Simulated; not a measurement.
Reactions of `N[SiH2][CH2][GeH3]`.

Isolated molecules relaxed with PBE0-D4/def2-TZVP; ΔE leaves out vibrations. CCSD(T)/CBS is the MP2 limit (def2-TZVPP, def2-QZVPP) plus CCSD(T) − MP2 in def2-TZVPP, frozen cores. This one scheme is used for every species. DFT in def2-TZVPP. def2 core potentials past Kr. For Ge, In, Te outer-core shells are correlated without core-valence functions, which leaves a few kJ/mol of doubt a bond. Scalar relativity is left out up to krypton. Each species was taken in one conformer, which may not be the lowest.

| reaction | CCSD/CBS(def2) (kJ/mol) | B2PLYP (kJ/mol) | r2SCAN-D4 (kJ/mol) | PBE-D4 (kJ/mol) |
| --- | --- | --- | --- | --- |
| `N[SiH2][CH2][GeH3]` + `[CH3][In]([F])[Cl]` → `[CH3][In]([F])[GeH3]` + `N[SiH2]CCl` | 127 | 122 | 123 | 110 |
| `N[SiH2][CH2][GeH3]` + HCl → `Cl[CH2][GeH3]` + `N[SiH3]` | 85 | 78 | 84 | 80 |
| `N[SiH2][CH2][GeH3]` + `O=C[SiH](O)S` → `N[SiH2][SiH](O)S` + `O=C[CH2][GeH3]` | 12 | 8 | 3 | -6 |
| `N[SiH2][CH2][GeH3]` + `B[Te]C` → `B[Te][SiH2]N` + `C[CH2][GeH3]` | -33 | -35 | -37 | -40 |
| `N[SiH2][CH2][GeH3]` + `N[SiH](N)F` → `N[SiH2]N[SiH](N)F` + `[CH3][GeH3]` | -67 | -70 | -69 | -65 |
| `N[SiH2][CH2][GeH3]` + `NB(O)Cl` → `NB(Cl)[O][GeH3]` + `C[SiH2]N` | -24 | -31 | -25 | -19 |
| `N[SiH2][CH2][GeH3]` + `[NH2][GeH2][NH2]` → `N[SiH2][NH][GeH2][NH2]` + `[CH3][GeH3]` | -72 | -75 | -71 | -65 |
| `N[SiH2][CH2][GeH3]` + `N=CBO` → `OB/C=[N]/[GeH3]` + `C[SiH2]N` | 8 | -1 | 5 | 7 |
| `N[SiH2][CH2][GeH3]` + `[F][GeH2][CH2]Cl` → `[F][GeH2][CH2][GeH3]` + `N[SiH2]CCl` | -11 | -11 | -10 | -9 |
| `N[SiH2][CH2][GeH3]` + `CCO` → `CCO[SiH2]N` + `[CH3][GeH3]` | -107 | -113 | -107 | -97 |

(1) Give the CCSD(T)/CBS values in the same order. (An estimate is asked.)

Largest T1 diagnostic: 0.015, for `B[Te]C`.

## Answers

(1) The calculation gave: 127, 85, 12, -32, -67, -23, -71, 9, -11, -105 kJ/mol.

Wall times of runs on species here (2 to 14 atoms): PBE-D4/def2-TZVPP single point (27 runs), 0.25 to 6.5 s each on 2 to 4 threads, plus one NVIDIA H100 GPU for 2 of the runs; PBE0-D4/def2-TZVP vibrational analysis (17 runs), 1.5 s to 2.6 min each on 2 to 4 threads. They ran on various AMD EPYC, Arm Neoverse and Intel Xeon processors (where recorded). Some hosts and some GPUs were shared, so the times are rough. The program was a development build.
